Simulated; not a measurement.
Results of a calculation; reference values are marked as such.
Species: Db IV. Configuration: [Xe] 4f14 5d10 5f14 6s1 6p6 6d2 7p1 (not the ground configuration). Level of theory: scalar-relativistic Kohn-Sham, exchange-only B88, spin-unpolarised, spherical densities, finite nucleus; Fermi nuclear charge, rms radius 5.96 fm (estimated from 0.836 A^(1/3) + 0.57 fm) (a radial shooting solver on a logarithmic mesh with Libxc functionals).

Local quantities along the radius. ELF = 1/(1 + alpha^2) is the electron localisation function; alpha = (tau - tau_W)/tau_unif compares the Pauli kinetic energy density with that of the uniform gas. tau is taken from the large components.

r (bohr)     ELF    alpha
0.0006653  1.000  0.01469
0.0007808  1.000  0.01611
0.0009163  1.000  0.01783
0.001084   1.000  0.02005
0.001272   0.999  0.02269
0.001505   0.999  0.02619
0.001766   0.999  0.03050
0.002072   0.999  0.03614
0.002451   0.998  0.04409
0.002876   0.997  0.05454
0.003376   0.995  0.06919
0.003993   0.992  0.09160
0.004686   0.985   0.1236
0.005499   0.971   0.1724
0.006505   0.940   0.2536
0.007634   0.876   0.3768
0.00903    0.749   0.5788
0.0106     0.578   0.8539
0.01244    0.422    1.169
0.01471    0.340    1.393
0.01726    0.354    1.350
0.02026    0.452    1.100
0.02396    0.601   0.8154
0.02812    0.710   0.6389
0.033      0.751   0.5757
0.03904    0.710   0.6398
0.04581    0.577   0.8570
0.05419    0.404    1.215
0.0636     0.351    1.361
0.07463    0.452    1.100
0.08828    0.625   0.7748
0.1036     0.698   0.6577
0.1216     0.628   0.7695
0.1438     0.420    1.176
0.1688     0.330    1.424
0.1996     0.487    1.026
0.2343     0.671   0.7008
0.2749     0.703   0.6497
0.3252     0.551   0.9031
0.3817     0.319    1.461
0.4479     0.332    1.419
0.5298     0.571   0.8669
0.6218     0.653   0.7282
0.7296     0.585   0.8417
0.8631     0.471    1.059
1.013      0.428    1.156
1.198      0.461    1.082
1.406      0.484    1.032
1.65       0.418    1.179
1.952      0.246    1.752
2.291      0.111    2.836
2.688      0.071    3.624
3.18       0.087    3.248
3.731      0.113    2.801
4.379      0.099    3.009
5.18       0.048    4.444
6.079      0.013    8.778
7.191      0.002    25.16
8.438      0.000    97.40

On this mesh the ELF has minima near r = 0.015, 0.064, 0.17, 0.38, 1.0 bohr, which separate the shells, and maxima near 0.033 (0.75), 0.10 (0.70), 0.27 (0.70), 0.62 (0.65), 1.4 (0.48), 3.7 (0.11).

Run time: the run behind this took 0.26 s of wall time on one thread of Arm Neoverse N1. The host was shared with other jobs.
